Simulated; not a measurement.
Program: an electronic-structure code.

The input (input.yaml):

```yaml
crystal:
  periodic: [false, false, false]
  atoms:
    - { symbol: "N", position_ang: [-0.540941, 0.312709, -0.788447] }
    - { symbol: Al, position_ang: [0.368436, -0.089836, 0.667051] }
    - { symbol: Br, position_ang: [1.483842, -2.057695, 0.696011] }
    - { symbol: H, position_ang: [-1.07689, 1.164467, -0.914873] }
    - { symbol: H, position_ang: [-0.605109, -0.268556, -1.616908] }
    - { symbol: H, position_ang: [0.412761, 0.874911, 1.910967] }
basis:
  gaussian: { orbitals: def2-SVP }
hamiltonian:
  xc: pbe0
neb:
  order_check: false
  images: 5
  f_tol: 0.5
  max_iterations: 8
  initial_path: idpp
  final_atoms:
    - { symbol: "N", position_ang: [-0.54050601, 0.31238803, -0.78785036] }
    - { symbol: Al, position_ang: [0.36898239, -0.09074606, 0.66737374] }
    - { symbol: Br, position_ang: [1.48396346, -2.05894781, 0.69456524] }
    - { symbol: H, position_ang: [-0.60528986, -0.26802541, -1.61700661] }
    - { symbol: H, position_ang: [-1.07621615, 1.16462906, -0.91302337] }
    - { symbol: H, position_ang: [0.41116517, 0.87670219, 1.90974235] }
  spring: -5.0
```

Launched with:

```bash
$ dft run input.yaml --threads 1 --pin off --max-ram 2048MiB --backend cpu --events-out ev --progress --plain --runs-dir out
```

Q: What happens when this is run?

A: The input was rejected before any iteration.

```
Error: invalid value for `neb.spring`: must be finite and > 0; got -5 eV/Å²
```

Timing: the PBE0/def2-SVP path search behind this (6 atoms in its input) lasted 0.01 s of wall time on one thread of Intel Xeon 6975P-C (Granite Rapids). The host was shared with other jobs. The program was a development build.
